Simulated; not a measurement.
`CS[Si](Cl)(Cl)SC` + H–F → `CS[Si](F)(Cl)Cl` + CH₃SH at 600 K and 1 bar (ligand exchange at the Si–S bond).

Gas-phase electronic energies from the program, PBE0-D4/def2-TZVP geometries. CCSD(T)/CBS adds triple-zeta CCSD(T) − MP2 to the extrapolated MP2 energy (def2 sets, frozen cores). This one scheme is used for every species. Each species was taken in one conformer, which may not be the lowest.

| species | CCSD(T)/CBS energy (Eh) | H − E (kJ/mol) | S (J/(mol·K)) |
| --- | --- | --- | --- |
| `CS[Si](Cl)(Cl)SC` | -2084.07539 | 306.5 | 579.2 |
| H–F | -100.39570 | 42.3 | 194.0 |
| `CS[Si](F)(Cl)Cl` | -1746.26881 | 188.9 | 487.3 |
| CH₃SH | -438.22835 | 152.3 | 296.8 |

H − E and S are ideal-gas, rigid-rotor, harmonic terms from PBE0-D4/def2-TZVP, for one conformer and one mirror image of each species. 1 Eh = 2625.50 kJ/mol, R = 8.31446 J/(mol·K).

Q: By hand: ΔE, ΔH, ΔS and ΔG.

A: ΔE = (-1746.26881) + (-438.22835) − (-2084.07539) − (-100.39570) = -0.02607 Eh = -68.4 kJ/mol. Δ(H − E) = 188.9 + 152.3 − 306.5 − 42.3 = -7.6, so ΔH = -76.0 kJ/mol. ΔS = 487.3 + 296.8 − 579.2 − 194.0 = 10.9 J/(mol·K). ΔG = -76.0 − 600 × (10.9)/1000 = -82.5 kJ/mol.

Q: By hand: the equilibrium constant, and the temperature at which ΔG would vanish if ΔH and ΔS stayed fixed.

A: log₁₀ K = −ΔG/(RT ln 10) = 7.2. ΔH and −TΔS have one sign here, so there is no such temperature.

The number of gas molecules stays the same, so ΔS is small and ΔH decides. A doubt of 5 kJ/mol in ΔE shifts log₁₀ K by 0.4 here. Other conformers and mirror images would add mixing entropy, several J/(mol·K) or more a flexible species. Modes under 60 cm⁻¹, often nearly free rotors, make the harmonic entropy too high. These are equilibria of isolated gas molecules and say nothing of rates. Largest T1 diagnostic: 0.010 (customary marks: 0.02 for closed shells, 0.045 for open ones).

ΔS is within the doubt of such terms, so its sign, and with it that verdict, could turn.

Wall times of runs on species here (2 to 13 atoms): PBE0-D4/def2-TZVP relaxation (4 runs), 0.76 to 43 s each on 2 to 4 threads, plus one NVIDIA H100 GPU for one of the runs; PBE0-D4/def2-TZVP vibrational analysis (4 runs), 1.2 s to 2.9 min each on 2 to 4 threads, plus one NVIDIA H100 GPU for one of the runs. They ran on various AMD EPYC, Arm Neoverse and Intel Xeon processors (where recorded). Some hosts and some GPUs were shared, and the program was a development build.
